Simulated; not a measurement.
# Molecular dynamics of C$_{2}$H$_{7}$NOSi

Input:

```yaml
crystal:
  periodic: [false, false, false]
  atoms:
    - { symbol: "N", position_ang: [-0.729135, 1.295961, -0.026171] }
    - { symbol: C, position_ang: [-0.077353, -0.066249, -0.074261] }
    - { symbol: Si, position_ang: [1.48825, -0.516641, 0.797589] }
    - { symbol: C, position_ang: [-0.859079, -0.862099, -0.866116] }
    - { symbol: O, position_ang: [-2.000339, -0.319655, -1.426588] }
    - { symbol: H, position_ang: [-0.04745, 2.031902, -0.360375] }
    - { symbol: H, position_ang: [-0.929267, 1.562627, 0.97726] }
    - { symbol: H, position_ang: [1.80794, -1.896914, 0.519007] }
    - { symbol: H, position_ang: [1.352475, -0.336676, 2.227441] }
    - { symbol: H, position_ang: [2.581819, 0.32512, 0.360811] }
    - { symbol: H, position_ang: [-0.65494, -1.920068, -1.101193] }
    - { symbol: H, position_ang: [-1.855821, 0.64759, -0.993304] }
basis:
  gaussian: { orbitals: STO-3G }
hamiltonian:
  xc: b3lyp
  dispersion: d4
md:
  timestep: 0.5
  n_steps: 393
  ensemble: nvt_nose_hoover
  temperature: 300.0
  initial_velocities: maxwell_boltzmann
  seed: 152452
scf:
  lower_state_search: "off"
```

Launched with:

```bash
$ dft run input.yaml --threads 1 --pin off --max-ram 2048MiB --backend cpu --events-out ev --progress --plain --runs-dir out
```

It starts from a relaxed structure.

Output, in part (step lines, the closing report, with atoms numbered from 0):

```
md step     0: t =     0.00 fs  T =   300.0 K  F+E_penalty+E_count = -13436.73550330 eV  E_kin = 0.387780 eV  conserved = -13436.34772330 eV  (14 SCF iters)
[... lines left out ...]
Total energy: -13436.35577683 eV, -493.7769673096 hartree
Atom 0 at    -0.782030     1.323719     0.057911 Å, force    -0.740371    -0.601198     1.471996 eV/Å
Atom 1 at    -0.069926    -0.016042    -0.070519 Å, force    -0.450805     1.059647    -0.153400 eV/Å
Atom 2 at     1.485102    -0.533301     0.775551 Å, force     0.574310    -2.358655    -0.466509 eV/Å
Atom 3 at    -0.812927    -0.795923    -0.900603 Å, force     1.564714    -2.065207     0.570563 eV/Å
Atom 4 at    -1.978945    -0.375082    -1.473501 Å, force    -0.874791    -0.239012    -0.081304 eV/Å
Atom 5 at    -0.105870     2.104095    -0.104259 Å, force     0.498781     0.422390    -0.421444 eV/Å
Atom 6 at    -1.013180     1.470826     1.108628 Å, force     0.180785    -0.243672    -0.937774 eV/Å
Atom 7 at     1.266437    -1.915821     1.318224 Å, force     0.283024     1.078009    -0.606123 eV/Å
Atom 8 at     1.804921     0.248163     1.886854 Å, force     0.057377     1.051496     1.035042 eV/Å
Atom 9 at     2.715475    -0.544315    -0.053769 Å, force    -0.885789     0.002303     0.231254 eV/Å
Atom 10 at    -0.523695    -1.869566    -1.056082 Å, force    -0.307239     0.691990    -0.444271 eV/Å
Atom 11 at    -2.044611     0.491622    -0.913366 Å, force     0.100004     1.201910    -0.198030 eV/Å
Dipole moment:     0.184377     0.256604     0.293988 e Å
```

The steps, from the saved trajectory:

```csv
time (fs),T (K),potential energy less start (eV),conserved less start (meV/atom)
0.0,300,0.000,0.00
6.5,146,0.200,0.09
13.0,219,0.106,0.06
19.5,147,0.203,0.12
26.0,175,0.168,0.10
32.5,154,0.200,0.13
39.0,128,0.239,0.17
45.5,149,0.217,0.18
52.0,84,0.307,0.20
58.5,164,0.211,0.17
65.0,97,0.308,0.24
71.5,156,0.239,0.21
78.0,111,0.310,0.24
84.5,162,0.253,0.19
91.0,174,0.251,0.16
97.5,149,0.295,0.20
104.0,189,0.255,0.16
110.5,163,0.299,0.15
117.0,250,0.197,0.09
123.5,174,0.307,0.16
130.0,281,0.178,0.10
136.5,200,0.294,0.15
143.0,285,0.192,0.11
149.5,174,0.345,0.15
156.0,326,0.156,0.14
162.5,161,0.380,0.22
169.0,252,0.268,0.20
175.5,191,0.356,0.22
182.0,156,0.408,0.29
188.5,167,0.401,0.27
195.0,178,0.393,0.27
```

All steps were run. The conserved energy stayed within 0.31 meV per atom of its start (net change 0.23 meV per atom), so the integration is sound. The mean temperature of the second half is 32 % below the set value. A run of 0.2 ps of so small a system gives no equilibrium averages. Limits of this set-up: minimal basis.

The same pairs are bonded in the first frame and the last. Pairs count as bonded within 1.25 times the sum of covalent radii (0.12 Å more for H–H).

Last frame:

```xyz
12
Properties=species:S:1:pos:R:3
N -0.782 1.324 0.058
C -0.070 -0.016 -0.070
Si 1.485 -0.533 0.776
C -0.813 -0.796 -0.901
O -1.979 -0.375 -1.474
H -0.106 2.104 -0.104
H -1.013 1.471 1.109
H 1.266 -1.916 1.318
H 1.805 0.248 1.887
H 2.716 -0.544 -0.054
H -0.524 -1.870 -1.056
H -2.045 0.492 -0.913
```

The run took 12 min on 1 thread of Arm Neoverse V1, with other jobs on the host, peak memory 0.2 GiB.
